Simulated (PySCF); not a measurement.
Simulated C 1s region for BH2(OiPr), `[H]B([H])OC(C)C`, binding energy against the vacuum level.

Every computed line was given a Gaussian of 0.6 eV full width at half maximum and an area set by the number of equivalent atoms; the highest printed point is 100. Computed with delta-SCF UKS SCAN, pcX-2 on the ionised atom, pcseg-1 elsewhere, spin-free X2C (PySCF 2.14.0).

binding energy (eV), intensity and a bar:
```
    290.0          0 
    290.1          1 
    290.2          4 #
    290.3         10 ###
    290.4         22 #######
    290.5         40 ############
    290.6         64 ###################
    290.7         86 ##########################
    290.8        100 ##############################
    290.9         99 ##############################
    291.0         85 #########################
    291.1         62 ###################
    291.2         39 ############
    291.3         21 ######
    291.4         10 ###
    291.5          4 #
    291.6          2 
    291.7          2 
    291.8          4 #
    291.9          9 ###
    292.0         17 #####
    292.1         28 ########
    292.2         40 ############
    292.3         48 ##############
    292.4         51 ###############
    292.5         46 ##############
    292.6         35 ##########
    292.7         23 #######
    292.8         13 ####
    292.9          6 ##
    293.0          3 #
    293.1          1 
    293.2          0
```

Task: How many maxima does the curve show, and how many computed lines lie under it?

Result: The curve has 2 maxima (at 290.8 and 292.4 eV). Under it lie 2 lines from 2 inequivalent carbon sites.

Task: Decompose the envelope and assign each component. Bonds: B1–O4, O4–C5, C5–C6, C5–C7. Hydrogens: H2, H3 on B1; H8 on C5; H9, H10, H11 on C6; H12, H13, H14 on C7.

Result: 
| position (eV) | relative area | line | atoms | environment |
| --- | --- | --- | --- | --- |
| 290.85 | 2 | C 1s | C6/C7 | carbon bonded to C and 3 H |
| 292.38 | 1 | C 1s | C5 | carbon bonded to 2 C, O and H |

Task: What are the centre and the root-mean-square width of the whole band?

Result: The area-weighted mean of the lines is 291.36 eV. Their own spread about it is 0.72 eV (rms) and each Gaussian has σ = 0.6/2.355 = 0.25 eV; the variances add, which gives 0.77 eV.

The listed C 1s values span 1.53 eV, from C6/C7 (bonded to C and 3 H) to C5 (bonded to O, 2 C and H).

No satellites, vibrations or lifetime broadening are included. Topologically equivalent atoms share the value of their first member; where this conformer doesn't relate them by symmetry, their own values could differ. One conformer (not necessarily the lowest) at the PBE0-D3(BJ)/def2-SVP geometry, without solvent, vibrations or thermal averaging.

The PySCF run behind this (14 atoms in its input) needed 28 s of wall time on one thread of Arm Neoverse V1, with a peak memory of 0.52 GiB. The host was shared with other jobs, which can slow a run.
